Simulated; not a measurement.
Gas-phase electronic energies from the program, PBE0-D4/def2-TZVP geometries. CCSD(T)/CBS is the MP2 limit (def2-TZVPP, def2-QZVPP) plus CCSD(T) − MP2 in def2-TZVPP, frozen cores. DFT in def2-TZVPP. B3LYP here is the variant with VWN-RPA as its local correlation; programs differ in this. HSE06 is defined as in plane-wave codes. For Ga outer-core shells are correlated without core-valence functions, which leaves a few kJ/mol of doubt a bond. Scalar relativity is left out up to krypton. Each species was taken in one conformer, which may not be the lowest.

Consider the formal exchange of groups at a Ga–Zn bond: `[F][Zn][GaH2]` + `C=C(O)Cl` → `O/C(Cl)=[CH]/[GaH2]` + `[F][ZnH]`.

`[F][Zn][GaH2]`:

```xyz
5

F     1.293   -1.540    2.470
Zn    0.575   -0.685    1.097
Ga   -0.403    0.480   -0.770
H    -1.840    1.112   -0.669
H     0.376    0.632   -2.128
```

`C=C(O)Cl`:

Z-matrix (Å, degrees):
```
C
C 1 1.327
H 1 1.078 2 120.8
H 1 1.083 2 120.4 3 -180.0
O 2 1.343 1 127.4 3 180.0
Cl 2 1.717 1 122.4 3 -0.0
H 5 0.964 2 108.5 1 -0.0
```

`O/C(Cl)=[CH]/[GaH2]`:

Z-matrix (Å, degrees):
```
C
Cl 1 1.741
C 1 1.333 2 123.8
O 1 1.339 2 112.5 3 180.0
Ga 3 1.931 1 127.4 2 0.0
H 3 1.088 1 112.9 2 180.0
H 4 0.963 1 109.9 2 0.0
H 5 1.568 3 117.2 1 179.9
H 5 1.565 3 121.1 1 -0.0
```

`[F][ZnH]`:

Cartesian coordinates in Å:
```
F 1.413 0.648 0.607
Zn -0.069 -0.031 -0.029
H -1.344 -0.617 -0.577
```

```
             level  ΔE (kJ/mol)  difference from CCSD(T)/CBS
       LDA (SPW92)         25.6                         -7.3
            PBE-D4         34.1                          1.2
         revPBE-D4         30.7                         -2.2
           BLYP-D4         33.6                          0.7
         r2SCAN-D4         29.3                         -3.6
            B97M-V         25.1                         -7.8
           PBE0-D4         36.1                          3.2
          B3LYP-D4         36.3                          3.4
        r2SCANh-D4         30.9                         -2.0
        r2SCAN0-D4         33.4                          0.5
          HSE06-D4         36.1                          3.2
      CAM-B3LYP-D4         33.7                          0.8
           ωB97X-V         31.8                         -1.1
            B2PLYP         35.1                          2.2
          PBE-QIDH         30.7                         -2.2
               PBE         39.2                          6.3
            revPBE         42.9                         10.0
              BLYP         44.4                         11.5
            r2SCAN         30.5                         -2.4
              PBE0         40.5                          7.6
             B3LYP         44.6                         11.7
           r2SCANh         32.3                         -0.6
           r2SCAN0         34.9                          2.0
             HSE06         40.3                          7.4
             BHLYP         45.4                         12.5
         CAM-B3LYP         38.3                          5.4
           LC-ωPBE         32.1                         -0.8
RPA@PBE/def2-TZVPP         21.2                        -11.7
       HF/def2-SVP         49.5                         16.6
     CCSD/def2-SVP         39.5                          6.6
  CCSD(T)/def2-SVP         36.0                          3.1
     HF/def2-TZVPP         47.4                         14.5
    MP2/def2-TZVPP         19.1                        -13.8
SCS-MP2/def2-TZVPP         24.0                         -8.9
   CCSD/def2-TZVPP         30.7                         -2.2
CCSD(T)/def2-TZVPP         26.2                         -6.7
    MP2/def2-QZVPP         23.1                         -9.8
SCS-MP2/def2-QZVPP         27.8                         -5.1
      HF/CBS(def2)         48.3                         15.4
    CCSD/CBS(def2)         37.4                          4.5
       CCSD(T)/CBS         32.9                            0
```

Largest T1 diagnostic among the species: 0.018.

Leaving LDA and LC-ωPBE aside and taking each functional with its dispersion term where it has one, the values, not all of them listed here, spread over 13.6 kJ/mol, from B97M-V to BHLYP-D4. LDA lies −13.6 kJ/mol from PBE without D4. From r2SCAN to r2SCAN0 (25 % exact exchange), in def2-TZVPP and without D4, ΔE moves by +4.4 kJ/mol. The D4 term adds −8.3 kJ/mol with B3LYP and −4.4 kJ/mol with PBE0; it sums over pairs of atoms, weighted by their polarisabilities, and B3LYP, whose exchange is more repulsive, gets the larger term.

Wall-clock times of runs on species here (3 to 9 atoms): revPBE-D4/def2-TZVPP single point (4 runs), 0.76 to 1.7 s each; LC-wPBE/def2-TZVPP single point (4 runs), 0.91 to 2.3 s each; r2SCAN-D4/def2-TZVPP single point (4 runs), 1.5 to 4.5 s each; r2SCANh-D4/def2-TZVPP single point (4 runs), 1.5 to 4.6 s each; PBE0-D4/def2-TZVP relaxation (4 runs), 4.9 s to 1.9 min each; PBE0-D4/def2-TZVP vibrational analysis (4 runs), 9.5 s to 2 min each. They ran on 2 to 4 threads of various AMD EPYC, Arm Neoverse and Intel Xeon processors. The hosts were shared with other jobs. The program was a development build.
